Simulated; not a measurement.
A set of 12 reactions (substitution), with CCSD(T)/CBS values in kJ/mol:

| reaction | ΔE |
| --- | --- |
| `CCC(=O)O` + CH₃OH → `CCC(=O)OC` + H₂O | -17.8 |
| `C[CH](C)[AlH][NH2]` + `[CH3][Al]([OH])[F]` → `CC(C)[O][Al]([CH3])[F]` + `[NH2][AlH2]` | 49.5 |
| `C=C(O)[Se][GaH2]` + CH₃NH₂ → `C=C(O)NC` + `[GaH2][SeH]` | -27.9 |
| `FCC1=CC1` + `O[SiH3]` → `[SiH3]OC1=CC1` + `CF` | 51.9 |
| `O=[CH][GeH2][Cl]` + `N=C[SiH3]` → `O=C/N=C\[SiH3]` + `[Cl][GeH3]` | -30.2 |
| `CC(C)C(C)C` + `NB(F)Cl` → `CC(C)NB(F)Cl` + `CCC` | 19.2 |
| `C=CCC(F)S` + `F[Si](F)(F)[SeH]` → `C=C[Se][Si](F)(F)F` + `CC(F)S` | 5.0 |
| `CC1O[SiH2]1` + H₂Se → `[SeH]C1O[SiH2]1` + CH₄ | 1.4 |
| `C[Si@@H]1S[Si@@H]1N` + `[GaH2][SeH]` → `C[Se][GaH2]` + `N[SiH]1[SiH2]S1` | 53.8 |
| `[CH3][Ge]([CH3])([F])[F]` + `[NH2][W]([OH])(=[S])=[S]` → `C[O][W]([NH2])(=[S])=[S]` + `[CH3][GeH]([F])[F]` | 93.4 |
| `CCC(=O)O` + `CNC` → `CCC(=O)N(C)C` + H₂O | -16.2 |
| `CC(C)C(C)C` + `C[O][Zr]([NH2])([Cl])[O]C` → `C[O][Zr]([Cl])([NH]C(C)C)[O]C` + `CCC` | 17.5 |

Program: an electronic-structure code. Geometries: PBE0-D4/def2-TZVP. ΔE: electronic, gas phase. CCSD(T)/CBS is the MP2 limit (def2-TZVPP, def2-QZVPP) plus CCSD(T) − MP2 in def2-TZVPP, frozen cores. This one scheme is used for every species. DFT in def2-TZVPP. def2 core potentials past Kr. For Ga, Ge, Se, W, Zr outer-core shells are correlated without core-valence functions, which leaves a few kJ/mol of doubt a bond. Scalar relativity is left out up to krypton. One conformer a species, not always the lowest. Close contacts that the SMILES don't draw, and that count in the energies: Ga···O 2.18 Å in `C=C(O)[Se][GaH2]`.

**Question.** Give the mean, mean absolute and largest difference (level minus CCSD(T)/CBS, kJ/mol) for: PBE-D4, r2SCAN-D4, ωB97M-V, B2PLYP, PBE, r2SCAN, PBE0, HF/def2-TZVPP, MP2/def2-TZVPP, CCSD/def2-TZVPP, CCSD(T)/def2-TZVPP, HF/def2-QZVPP, MP2/def2-QZVPP, SCS-MP2/def2-QZVPP. (Best estimate.)

**Answer.** The program gave:
```json
{"level": "PBE-D4", "mean": "-3.7", "mean absolute": "5.5", "largest": "-10.6"}
{"level": "r2SCAN-D4", "mean": "-2.7", "mean absolute": "5.3", "largest": "-12.5"}
{"level": "ωB97M-V", "mean": "0.0", "mean absolute": "3.7", "largest": "9.3"}
{"level": "B2PLYP", "mean": "-2.2", "mean absolute": "5.1", "largest": "11.5"}
{"level": "PBE", "mean": "-2.7", "mean absolute": "6.6", "largest": "-14.8"}
{"level": "r2SCAN", "mean": "-2.3", "mean absolute": "5.5", "largest": "-13.2"}
{"level": "PBE0", "mean": "-1.4", "mean absolute": "5.8", "largest": "-16.9"}
{"level": "HF/def2-TZVPP", "mean": "-2.6", "mean absolute": "12.8", "largest": "33.5"}
{"level": "MP2/def2-TZVPP", "mean": "0.0", "mean absolute": "2.5", "largest": "5.9"}
{"level": "CCSD/def2-TZVPP", "mean": "0.4", "mean absolute": "3.0", "largest": "9.4"}
{"level": "CCSD(T)/def2-TZVPP", "mean": "-0.4", "mean absolute": "2.1", "largest": "4.7"}
{"level": "HF/def2-QZVPP", "mean": "-2.8", "mean absolute": "12.9", "largest": "32.9"}
{"level": "MP2/def2-QZVPP", "mean": "0.1", "mean absolute": "3.2", "largest": "6.3"}
{"level": "SCS-MP2/def2-QZVPP", "mean": "-0.5", "mean absolute": "1.9", "largest": "-4.4"}
```

The largest T1 diagnostic in the set is 0.022, for `[NH2][W]([OH])(=[S])=[S]` (customary mark 0.02).

CCSD(T)/CBS is a level of theory with its own doubt, and the functionals carry their triple-zeta basis error, so these figures describe this set and don't rank the functionals.

Wall-clock times of runs on species here (3 to 24 atoms): PBE0-D4/def2-TZVPP single point (43 runs), 0.2 to 31 s each on 2 to 8 threads, plus one NVIDIA H100 GPU for 9 of the runs; r2SCAN-D4/def2-TZVPP single point (43 runs), 0.45 to 29 s each on 2 to 8 threads, plus one NVIDIA H100 GPU for 9 of the runs; wB97M-V/def2-TZVPP single point (43 runs), 0.55 to 31 s each on 2 to 8 threads, plus one NVIDIA H100 GPU for 9 of the runs; CCSD(T)/def2-QZVPP single point (6 runs), 1.4 to 87 s each on 2 threads; PBE0-D4/def2-TZVP relaxation (43 runs), 0.8 s to 3.8 min each on 2 to 8 threads, plus one NVIDIA H100 GPU for 11 of the runs; PBE0-D4/def2-TZVP vibrational analysis (32 runs), 0.8 s to 4.4 min each on 2 to 8 threads, plus one NVIDIA H100 GPU for 3 of the runs. They ran on various AMD EPYC, Arm Neoverse and Intel Xeon processors (where recorded). Some hosts and some GPUs were shared, so the times are rough. The program was a development build.
